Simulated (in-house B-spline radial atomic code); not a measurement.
Ionisation energies along the 2-electron series, configuration 1s2, as differences of self-consistent energies. Dirac energy differences include first-order Breit, QED and recoil terms. NIST's values go from ground level to ground level; the uncertainty of those that are theory runs from under 0.1 % in few-electron ions to several per cent in heavy many-electron ones. Computed with a B-spline radial code for spherical atoms: Dirac-Hartree-Fock, average of the configuration, finite nuclei.

```csv
ion,configuration after,ionisation energy (eV),IE/(q+1)² (eV),-ε less Coulomb ΔSCF (eV),Breit and QED recoil part (eV),tabulated value (eV),tabulated kind,computed minus tabulated (eV)
Hs106+,1s1,191786.9,16.751,3.3177,-1055.3,191784,tabulated theory,3
Mt107+,1s1,196398.6,16.838,3.3921,-1092.42,196392,tabulated theory,7
Ds108+,1s1,201116.4,16.928,3.4708,-1131.29,201112,tabulated theory,4
```

Run times: 6 timed runs behind this took 0.09 to 0.13 s of wall time each (median 0.12 s), on one thread (processor not recorded).
